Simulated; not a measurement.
La III, configuration [Kr] 4d10 5s2 5p4 5d1 4f2 (not the ground configuration). Calculated with a radial shooting solver on a logarithmic mesh with Libxc functionals: scalar-relativistic Kohn-Sham, r2SCAN, spin-polarised, spherical densities, finite nucleus; open shells are filled with parallel spins first (spin-orbit coupling, left out, can overturn this in heavy ions); meta-GGA in the generalised Kohn-Sham scheme; Fermi nuclear charge, rms radius 4.855 fm.

X-ray form factor f0, the Fourier transform of the density (f0(0) = 55):

sin(theta)/lambda (1/angstrom)  f0 (electrons)
0.05                                    54.164
0.1                                     51.924
0.15                                    48.884
0.2                                     45.611
0.25                                    42.460
0.3                                     39.584
0.4                                     34.683
0.5                                     30.636
0.6                                     27.191
0.8                                     21.910
1                                       18.498
1.25                                    15.708
1.5                                     13.448
2                                        9.494

The calculation behind this took 0.16 s on one thread (processor not recorded).
